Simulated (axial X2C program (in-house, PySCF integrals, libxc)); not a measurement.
# Worked dissociation energy of GeAt⁺: HF, scalar-relativistic

Computed with an in-house all-electron X2C program for linear molecules (integrals from PySCF). Spin-free means the one-electron spin-free X2C Hamiltonian. Basis: At dyall-cv3z [12s14p10d5f1g], Ge dyall-cv3z [9s9p7d4f1g] (cores contracted in-house); Gaussian nuclei, density fitting, unrestricted open shells. Masses: At 209.987 u, Ge 73.921 u.

Molecular state: M_S = 0, Λ = 0 (closed shell).

* E(At) (2M_S = 1, M_L = 0): -22867.473556 hartree
* E(Ge+) (2M_S = 1, M_L = 0): -2096.845083 hartree
* E(GeAt⁺) at Re: -24964.397639 hartree
* ωe: 272.2 cm⁻¹
* ωexe: 0.426 cm⁻¹

(1) Work out De and D0.

One determinant describes the state; a PBE0 search over occupations chose it and may have missed a lower one. The closed shell is kept restricted, so the energy runs too high when the bond is stretched far. De is counted from the lowest determinant-based energies of the atoms at the same level, without counterpoise correction. Spin–orbit coupling changes these values markedly for this molecule (Re by over 0.02 Å or De by over 0.25 eV), so the spin-free numbers are a model. Spin-free De lacks the spin–orbit lowering of the heavy p-block atom, a tenth of an eV or more for 4p and 5p, up to an eV for 6p and one to two eV for 7p atoms, less what an open-shell molecule gains itself.

Hartree–Fock lacks correlation and underbinds, often by eV.

Each atomic determinant is the lowest at this level and need not be a pure term. Totals compare only within one Hamiltonian and basis.

Results:

(1) De = -22867.473556 + (-2096.845083) − (-24964.397639) = 0.07900 hartree = 2.150 eV. The zero-point energy is ωe/2 − ωexe/4 = 136 cm⁻¹ = 0.017 eV, so D0 = 2.133 eV.

Run time: the calculation behind this (2 atoms in its input) took 3.9 s on one thread (processor not recorded).
